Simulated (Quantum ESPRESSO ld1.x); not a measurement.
Np+, configuration [Rn] 5f4.5 6d1 7s0.5 (fractional occupations, a model configuration).

All-electron calculation, scalar-relativistic Kohn-Sham, PW91, spin-unpolarised, spherical densities, point nucleus. Program: ld1.x of Quantum ESPRESSO 7.5.

Energy parts (eV):
total: -782854.7
kinetic: 926368.5
electron-nucleus: -1986458.4
Hartree: 290390.4
exchange-correlation: -13155.2

Orbitals (lengths in bohr, moments of r in powers of bohr; r(90%) holds 90 % of the orbital's charge):
| orbital | occ. | eigenvalue (eV) | r(90%) |
|---|---|---|---|
| 1s | 2 | -119242 | 0.0249 |
| 2s | 2 | -22391.2 | 0.0881 |
| 2p | 6 | -18517.3 | 0.0862 |
| 3s | 2 | -5676.84 | 0.214 |
| 3p | 6 | -4605.09 | 0.224 |
| 3d | 10 | -3694.57 | 0.211 |
| 4s | 2 | -1459.46 | 0.450 |
| 4p | 6 | -1109.76 | 0.490 |
| 4d | 10 | -764.360 | 0.520 |
| 4f | 14 | -400.183 | 0.537 |
| 5s | 2 | -329.397 | 0.920 |
| 5p | 6 | -220.757 | 1.05 |
| 5d | 10 | -108.135 | 1.26 |
| 5f | 4.5 | -8.3179 | 2.39 |
| 6s | 2 | -54.1202 | 2.05 |
| 6p | 6 | -28.5255 | 2.60 |
| 6d | 1 | -7.0380 | 4.73 |
| 6f | 0 | -1.1038 | 17.3 |
| 7s | 0.5 | -8.8775 | 5.50 |
| 7p | 0 | -5.0687 | 7.57 |

The highest occupied level is 6d at -7.038 eV. The density falls to 0.001 e/bohr^3 at r = 4.56 bohr.

The run behind this took 1.3 s on one thread (processor not recorded).
